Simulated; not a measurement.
Ionisation ladder of polonium, from Po I to Po IV. Each ion is in the ground configuration listed by NIST, and IE = E(next ion) - E(this ion). Method: Dirac Kohn-Sham, BLYP, spin-unpolarised, spherical densities, finite nucleus; open shells are shared between the two j in proportion to 2j + 1; Fermi nuclear charge, rms radius 5.5628 fm; computed with a radial shooting solver on a logarithmic mesh with Libxc functionals.

species	configuration	E (hartree)	IE, Delta-SCF (eV)	-e(HOMO) (eV)	HOMO	<r> HOMO (bohr)	IE, NIST (eV)	kind	error (eV)
Po I	[Hg] 6p4	-22241.4962	9.265	4.854	6p3/2	2.97	8.418	exp.	+0.847
Po II	[Hg] 6p3	-22241.1557	17.116	12.109	6p3/2	2.73	19	semi-emp.	-2.184
Po III	[Hg] 6p2	-22240.5267	25.739	20.247	6p3/2	2.56	27	semi-emp.	-1.561
Po IV	[Hg] 6p1	-22239.5809	34.976	29.058	6p3/2	2.44	36	theory	-1.024

Reference values: NIST Atomic Spectra Database (exp. = measured, semi-emp. = semi-empirical, theory = theoretical value adopted there). Errors are taken from the NIST values before rounding. The ionisation energy per charge of the ion left behind rises most, in proportion, at Po IV ([Hg] 6p1), from 8.580 to 8.744 eV. Against the entries that are not theoretical the mean signed error is -2.3 % and the largest -11.3 %. Spin polarisation and multiplet splitting are left out, so open shells lie too high by an amount that depends on their filling. Sharing an open shell by 2j + 1 raises it above the true ground level by a part of the spin-orbit splitting, which enters the differences from NIST.

Beside tabulated values, note that spin-unpolarised runs miss the spin-polarisation part of the exchange energy of open shells.

Run times: 5 timed runs behind this took 0.23 to 5.5 s of wall time each (median 0.25 s), on one thread (processor not recorded).
